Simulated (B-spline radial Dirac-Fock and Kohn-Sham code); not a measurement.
**Photoemission from Cf at Cu Kα (8047.8 eV), detector at θ = 54.7°, φ = 180°**

System: neutral californium, [Rn] 5f10 7s2. Level of theory: Dirac-Hartree-Slater photoionisation with a Latter tail; cross sections with all multipoles, angular parameters from the dipole term and its interference with E2; a radial finite-basis atomic code. Thresholds are tabulated edges, those marked * orbital energies of the model. For linearly polarised light dσ/dΩ = σ/(4π) [1 + β P₂(cos θ) + (δ + γ cos²θ) sin θ cos φ], with θ from the polarisation vector and φ the angle between the beam and the projection of the electron momentum on the plane normal to the polarisation. The dipole factor is 1 + βP₂ and the non-dipole term is the rest of the bracket. Open shells are filled statistically over j.

```
subshell  threshold (eV)  σ (kb)     β      γ       δ  dipole factor  non-dipole term  dσ/dΩ (kb/sr)
      3s          6761.0    7.44  1.65   1.50  -0.001          1.001           -0.409          0.351
   3p1/2          6345.0    11.3  1.34   0.50   0.041          1.001           -0.169          0.746
   3p3/2          5116.0    26.7  1.46  -0.04   0.018          1.001           -0.004           2.12
   3d3/2          4484.0    29.0  1.21   0.11   0.104          1.001           -0.115           2.05
   3d5/2          4247.0    37.4  1.24   0.31   0.094          1.001           -0.160           2.50
      4s          1813.0    2.65  1.73   0.30  -0.008          1.002           -0.076          0.195
   4p1/2          1620.0    3.53  1.68   0.01  -0.014          1.001           +0.008          0.283
   4p3/2          1292.0    7.22  1.71  -0.02   0.018          1.002           -0.010          0.570
   4d3/2           991.0    5.97  1.43   0.60   0.092          1.001           -0.239          0.362
   4d5/2           930.0    7.68  1.32   0.73   0.089          1.001           -0.272          0.446
   4f5/2           538.0    1.70  0.95   1.32   0.284          1.001           -0.591         0.0554
   4f7/2           520.0    2.04  0.91   1.34   0.292          1.001           -0.604         0.0644
      5s           416.0   0.758  1.74   0.15  -0.009          1.002           -0.035         0.0583
   5p1/2           341.0   0.937  1.71   0.02  -0.014          1.002           +0.005         0.0751
   5p3/2           245.0    1.82  1.75   0.03   0.020          1.002           -0.024          0.141
   5d3/2           137.0    1.24  1.45   0.69   0.087          1.001           -0.259         0.0733
   5d5/2           122.0    1.57  1.32   0.80   0.087          1.001           -0.289         0.0891
   5f5/2          10.08*   0.145  0.95   1.33   0.277          1.001           -0.588        0.00477
   5f7/2           8.26*   0.169  0.90   1.35   0.285          1.001           -0.601        0.00536
      6s          60.34*   0.155  1.75   0.12  -0.009          1.002           -0.026         0.0121
   6p1/2          38.23*   0.160  1.72   0.03  -0.014          1.002           +0.004         0.0128
   6p3/2          24.49*   0.267  1.76   0.04   0.020          1.002           -0.027         0.0207
      7s           5.49*  0.0121  1.75   0.12  -0.009          1.002           -0.025       0.000937
```

Values without a named source are computed, but for edge energies of neutral atoms, which are taken from tables.
